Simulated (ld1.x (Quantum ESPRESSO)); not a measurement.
# Transferability test, PAW potential for californium

```
Element                 : Cf
Generator               : ld1.x (Quantum ESPRESSO) 7.5
Type                    : PAW
Functional              : PBE
Relativity              : fully relativistic
Frozen core             : [Xe] 4f14 5d10
Valence charge          : 20
Reference configuration : 5f10 6s2 6p6 6d0 7s1.5 7p0.5
Partial waves           : 6s (bound): rcut 1.65, rcutus 2.00 bohr; 7s (bound): rcut 1.65, rcutus 2.00 bohr; 6p (bound): rcut 2.30, rcutus 2.75 bohr; 7p (bound): rcut 2.30, rcutus 2.75 bohr; 6d (bound, empty): rcut 3.30, rcutus 4.10 bohr; 6d channel at 2.2 Ry: rcut 3.30, rcutus 4.10 bohr; 5f (bound): rcut 1.35, rcutus 1.40 bohr; 5f channel at 1.05 Ry: rcut 1.35, rcutus 1.40 bohr
Local potential         : all-electron potential smoothed inside 1.20 bohr (lloc = -2)
Core correction         : a·sin(br)/r model core inside 0.75 bohr
Augmentation charge     : BESSEL, radius 1.50 bohr
```

Open shells are filled in proportion to 2j + 1 (rel_dist='average').

Energies are relative to the spin-unpolarised reference configuration 5f10 6s2 6p6 6d0 7s1.5 7p0.5; without spin polarisation the order of configurations can differ from experiment. Not all tests gave a result: test run stopped at test 5 of 7 (negative rho), 1 before it not solved. Left out of the table: 5f10 6s1 6p6 6d0 7s2 7p0 (pseudo-atom not self-consistent, printed error -87 meV).

```
   valence configuration  charge  ΔE all-electron (eV)  error AE − PS (meV)
5f10 6s2 6p6 6d0 7s2 7p0       0                -1.559                 +0.6
5f10 6s2 6p6 6d0 7s1 7p0      +1                 5.057                 +0.3
5f10 6s2 6p6 6d0 7s0 7p0      +2                17.400                 +0.2
```

Levels in the configuration 5f10 6s2 6p6 6d0 7s2 7p0:

```tsv
level	all-electron (eV)	pseudo (eV)
5f j=5/2	-4.850	-4.871
5f j=7/2	-3.238	-3.258
6s j=1/2	-55.977	-55.989
6p j=1/2	-34.141	-34.157
6p j=3/2	-21.233	-21.240
7s j=1/2	-3.990	-3.990
```

The ghost test of this file was not conclusive.

Cost: the run behind this needed 7.4 s of wall time on one thread (processor not recorded).
